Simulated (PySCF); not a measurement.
**NMR parameters of Pd(PH3)2(CO)2**

Pd(PH3)2(CO)2, C2H6O2P2Pd, point group C1.

Cartesian coordinates in Å; atom numbers follow the order of the lines, from 1:
```xyz
13

Pd   -0.6101    0.0029   -0.4203
P    -0.4662    0.0133    1.9794
H     0.2306    1.0297    2.6934
H     0.1068   -1.0681    2.7078
H    -1.6496    0.0886    2.7661
P     1.7033   -0.0370   -1.0573
H     2.5362   -1.1633   -0.8016
H     2.6417    0.9263   -0.5881
H     2.0608    0.0853   -2.4287
C    -1.3768    1.6999   -1.0186
O    -1.8237    2.6806   -1.3958
C    -1.4264   -1.6714   -1.0152
O    -1.8959   -2.6390   -1.3989
```

GIAO calculations in PySCF on the PBE0-D3(BJ)/def2-SVP structure: isolated species, scalar relativity only through the core potential, equivalent atoms averaged; basis pcSseg-1 (def2-TZVP on Pd).

Question: Give the isotropic shieldings (ppm) with PBE0, wB97X-D.

Answer: 
```tsv
atoms	environment	PBE0	wB97X-D
P2/P6	phosphorus bonded to Pd, 3 H	543.0	540.5
O11/O13	oxygen bonded to C	-83.5	-82.6
C10/C12	carbon bonded to O, Pd	-20.8	-20.4
H3/H4/H5/H7/H8/H9	hydrogen on a phosphorus bonded to Pd	28.18	28.39
HOMO–LUMO gap (eV)	–	5.71	9.14
```

Question: And the chemical shifts, against references computed in the same way?

Answer: 
```csv
atoms,"nucleus, reference",PBE0,wB97X-D
P2/P6,"31P, H3PO4",-232.9,-233.3
O11/O13,"17O, H2O",418.1,415.8
C10/C12,"13C, TMS",205.2,205.0
H3/H4/H5/H7/H8/H9,"1H, TMS",3.09,2.99
```

Question: Which part of the shielding of P2/P6 depends on the functional?

Answer: Diamagnetic: PBE0 966, wB97X-D 966 ppm; paramagnetic: PBE0 -423, wB97X-D -425 ppm. The diamagnetic part, set mainly by inner electrons, hardly moves; the paramagnetic part goes with low-lying magnetically allowed excitations and carries the spread.

Pd is described by an effective core potential, so it has no shielding of its own here; spin–orbit effects on the atoms bonded to it, which can be large, are absent, and the values of these neighbours are rough. Unscaled 17O shifts of doubly bonded oxygen tend to come out too high, by tens of ppm or more. Experimental scales use liquid or dissolved standards, which lie at an offset from isolated H2O (liquid H2O: subtract about 36 ppm) and H3PO4.

Wall times with 13 atoms in the input: wB97X-D/pcSseg-1 Pd:def2-TZVP NMR shielding, 2.1 min; PBE0/pcSseg-1 Pd:def2-TZVP NMR shielding, 2.4 min. They ran on one thread of Intel Xeon at 2.5 GHz. Each time covers all that its run computed. The hosts were shared, so the times are rough.
